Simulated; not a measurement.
## Nudged elastic band run: ClF2GeH3O

input.yaml

```yaml
crystal:
  periodic: [false, false, false]
  atoms:
    - { symbol: Ge, position_ang: [-0.397774, -0.255342, 0.00863] }
    - { symbol: O, position_ang: [-0.721404, -0.284738, 1.73622] }
    - { symbol: H, position_ang: [-0.301524, 0.524985, 2.12542] }
    - { symbol: F, position_ang: [1.282406, 0.364871, -0.136834] }
    - { symbol: Cl, position_ang: [-1.570657, 1.18668, -1.075913] }
    - { symbol: H, position_ang: [-0.444533, -1.65787, -0.612011] }
    - { symbol: F, position_ang: [0.942154, 1.849728, 1.895033] }
    - { symbol: H, position_ang: [1.346432, 1.411386, 1.145755] }
basis:
  gaussian: { orbitals: def2-SVP }
hamiltonian:
  xc: pbe
  dispersion: d4
neb:
  order_check: false
  images: 5
  f_tol: 0.03
  max_iterations: 60
  final_atoms:
    - { symbol: Ge, position_ang: [0.3611319, 0.17298546, -0.17950019] }
    - { symbol: O, position_ang: [-0.54510897, 0.12627335, 2.14441116] }
    - { symbol: H, position_ang: [-1.30451775, 0.73160303, 2.02071732] }
    - { symbol: F, position_ang: [1.16020668, 0.31693792, -1.73154862] }
    - { symbol: Cl, position_ang: [-1.46635526, 1.30065613, -0.51755419] }
    - { symbol: H, position_ang: [0.2768866, -1.3333326, 0.08566284] }
    - { symbol: F, position_ang: [1.4830914, 1.1061195, 0.80583611] }
    - { symbol: H, position_ang: [0.16976539, 0.7184572, 2.45827557] }
  initial_path:
    images:
      - { positions_ang: [[-0.397774, -0.255342, 0.00863], [-0.721404, -0.284738, 1.73622], [-0.301524, 0.524985, 2.12542], [1.282406, 0.364871, -0.136834], [-1.570657, 1.18668, -1.075913], [-0.444533, -1.65787, -0.612011], [0.942154, 1.849728, 1.895033], [1.346432, 1.411386, 1.145755]] }
      - { positions_ang: [[-0.25284716, -0.1831832, 0.01435216], [-0.47461174, -0.15882593, 1.87135156], [-0.4902836, 0.27018743, 2.24779306], [1.39519819, 0.26133351, -0.26689398], [-1.42859728, 1.33538238, -0.99368099], [-0.49120866, -1.56795704, -0.54555117], [0.83904587, 1.82552333, 1.44443258], [1.03840437, 1.35723953, 1.31449677]] }
      - { positions_ang: [[-0.10792033, -0.11102439, 0.02007432], [-0.22781947, -0.03291387, 2.00648313], [-0.67904319, 0.01538986, 2.37016612], [1.50799037, 0.15779601, -0.39695395], [-1.28653755, 1.48408476, -0.91144898], [-0.53788432, -1.47804409, -0.47909133], [0.73593774, 1.80131865, 0.99383216], [0.73037675, 1.30309306, 1.48323854]] }
      - { positions_ang: [[0.03700651, -0.03886559, 0.02579647], [0.01897279, 0.0929982, 2.14161469], [-0.86780279, -0.23940771, 2.49253919], [1.62078256, 0.05425852, -0.52701393], [-1.14447783, 1.63278714, -0.82921697], [-0.58455997, -1.38813113, -0.4126315], [0.63282961, 1.77711398, 0.54323174], [0.42234912, 1.24894658, 1.6519803]] }
      - { positions_ang: [[0.14504831, 0.03175143, -0.04263575], [-0.16905446, 0.10408991, 2.14254685], [-1.01337444, 0.08426254, 2.33526523], [1.46725726, 0.14181832, -0.92852549], [-1.25177031, 1.52207681, -0.72532938], [-0.29741112, -1.36986495, -0.24653339], [0.91625021, 1.55344915, 0.63076653], [0.33815455, 1.07211679, 1.92074539]] }
      - { positions_ang: [[0.2530901, 0.10236845, -0.11106797], [-0.35708172, 0.11518163, 2.143479], [-1.1589461, 0.40793278, 2.17799127], [1.31373197, 0.22937812, -1.33003706], [-1.35906278, 1.41136647, -0.62144178], [-0.01026226, -1.35159877, -0.08043527], [1.1996708, 1.32978433, 0.71830132], [0.25395997, 0.895287, 2.18951048]] }
      - { positions_ang: [[0.3611319, 0.17298546, -0.17950019], [-0.54510897, 0.12627335, 2.14441116], [-1.30451775, 0.73160303, 2.02071732], [1.16020668, 0.31693792, -1.73154862], [-1.46635526, 1.30065613, -0.51755419], [0.2768866, -1.3333326, 0.08566284], [1.4830914, 1.1061195, 0.80583611], [0.16976539, 0.7184572, 2.45827557]] }
```

Run as:

```bash
$ dft run input.yaml --threads 2 --pin off --max-ram 3072MiB --backend cpu --events-out ev --progress --plain --runs-dir out
```

Output, in part (warnings, iteration lines, the closing report on the highest movable image, with atoms numbered from 0):

```
NEB end point (image 0): max|allowed force component| = 2.559e-2 eV/Å (the criterion of neb.relax_end_points is 1.000e-2)
NEB end point (image 6): max|allowed force component| = 9.060e-3 eV/Å (the criterion of neb.relax_end_points is 1.000e-2)
NEB iter   1: max|band force component| = 1.279e2 eV/Å  barrier→ = 29.2195 eV  barrier← = 29.3770 eV  Δτ_max = 0.2000 Å  (192 SCF iters)
NEB iter   2: max|band force component| = 1.655e1 eV/Å  barrier→ = 3.6433 eV  barrier← = 3.8008 eV  Δτ_max = 0.1869 Å  (167 SCF iters)
NEB iter   3: max|band force component| = 1.050e1 eV/Å  barrier→ = 1.9253 eV  barrier← = 2.0828 eV  Δτ_max = 0.1961 Å  (148 SCF iters)
NEB iter   4: max|band force component| = 3.787e0 eV/Å  barrier→ = 0.8072 eV  barrier← = 0.9647 eV  Δτ_max = 0.1059 Å  (150 SCF iters)
NEB iter   5: max|band force component| = 2.046e0 eV/Å  barrier→ = 0.8140 eV  barrier← = 0.9715 eV  Δτ_max = 0.1409 Å  (142 SCF iters)
NEB iter   6: max|band force component| = 6.281e-1 eV/Å  barrier→ = 0.7779 eV  barrier← = 0.9354 eV  Δτ_max = 0.1595 Å  (146 SCF iters)
NEB iter   7: max|band force component| = 6.823e-1 eV/Å  barrier→ = 0.7450 eV  barrier← = 0.9025 eV  Δτ_max = 0.0812 Å  (138 SCF iters)
NEB iter   8: max|band force component| = 4.575e-1 eV/Å  barrier→ = 0.7410 eV  barrier← = 0.8985 eV  CI = image 3  Δτ_max = 0.0795 Å  (139 SCF iters)
NEB iter   9: max|band force component| = 3.095e-1 eV/Å  barrier→ = 0.7384 eV  barrier← = 0.8959 eV  CI = image 3  Δτ_max = 0.0390 Å  (134 SCF iters)
NEB iter  10: max|band force component| = 2.418e-1 eV/Å  barrier→ = 0.7373 eV  barrier← = 0.8948 eV  CI = image 3  Δτ_max = 0.0807 Å  (137 SCF iters)
NEB iter  11: max|band force component| = 1.272e-1 eV/Å  barrier→ = 0.7368 eV  barrier← = 0.8943 eV  CI = image 3  Δτ_max = 0.0240 Å  (139 SCF iters)
NEB iter  12: max|band force component| = 5.996e-2 eV/Å  barrier→ = 0.7365 eV  barrier← = 0.8940 eV  CI = image 3  Δτ_max = 0.0334 Å  (136 SCF iters)
NEB iter  13: max|band force component| = 8.914e-2 eV/Å  barrier→ = 0.7363 eV  barrier← = 0.8938 eV  CI = image 3  Δτ_max = 0.0081 Å  (130 SCF iters)
NEB iter  14: max|band force component| = 4.294e-2 eV/Å  barrier→ = 0.7362 eV  barrier← = 0.8937 eV  CI = image 3  Δτ_max = 0.0084 Å  (135 SCF iters)
NEB iter  15: max|band force component| = 1.805e-2 eV/Å  barrier→ = 0.7362 eV  barrier← = 0.8937 eV  CI = image 3  Δτ_max = 0.0000 Å  (274 SCF iters)
Total energy: -76535.04101988 eV, -2812.6108801665 hartree
Atom 0 at     0.061367     0.120381    -0.003628 Å, force    -0.001145     0.000404    -0.001819 eV/Å
Atom 1 at    -0.022590     0.035053     1.964989 Å, force     0.006696    -0.009214     0.002588 eV/Å
Atom 2 at    -0.932844    -0.012053     2.319230 Å, force    -0.002116     0.008037    -0.002394 eV/Å
Atom 3 at     1.640815    -0.020167    -0.736537 Å, force    -0.000104    -0.000012    -0.000433 eV/Å
Atom 4 at    -1.398316     1.407231    -0.955112 Å, force    -0.000229    -0.000434     0.000676 eV/Å
Atom 5 at    -0.495676    -1.311130    -0.223821 Å, force    -0.000188    -0.002239     0.000186 eV/Å
Atom 6 at     0.845837     1.787019     0.917373 Å, force     0.002300     0.005632     0.001124 eV/Å
Atom 7 at     0.436507     1.133365     1.803807 Å, force    -0.005214    -0.002173     0.000070 eV/Å
Dipole moment:    -0.520822    -0.277254     0.526126 e Å
```

The forces met the threshold. A vibrational analysis at the climbing image gives one clearly imaginary mode, 466i cm⁻¹: a first-order saddle point. The orbitals stay closed-shell, which can raise the energy where a bond breaks towards radicals; this wasn't checked here.

Final band (atoms are numbered from 1 in the order of the input):

| image | path coordinate (Å) | energy (eV) | Ge1–O2 (Å) | F7–H8 (Å) | Ge1–F7 (Å) |
| --- | --- | --- | --- | --- | --- |
| 0 | 0.00 | 0.00 | 1.76 | 0.96 | 3.13 |
| 1 | 1.01 | 0.29 | 1.78 | 0.94 | 3.16 |
| 2 | 2.01 | 0.33 | 1.81 | 0.95 | 3.03 |
| 3 | 3.02 | 0.74 | 1.97 | 1.17 | 2.06 |
| 4 | 3.89 | 0.27 | 2.36 | 1.74 | 1.80 |
| 5 | 4.75 | -0.04 | 2.57 | 1.95 | 1.77 |
| 6 | 5.62 | -0.16 | 2.49 | 2.15 | 1.76 |

Run time: 120 s on 2 threads of Arm Neoverse V2, with other jobs on the host, peak memory 0.15 GiB.
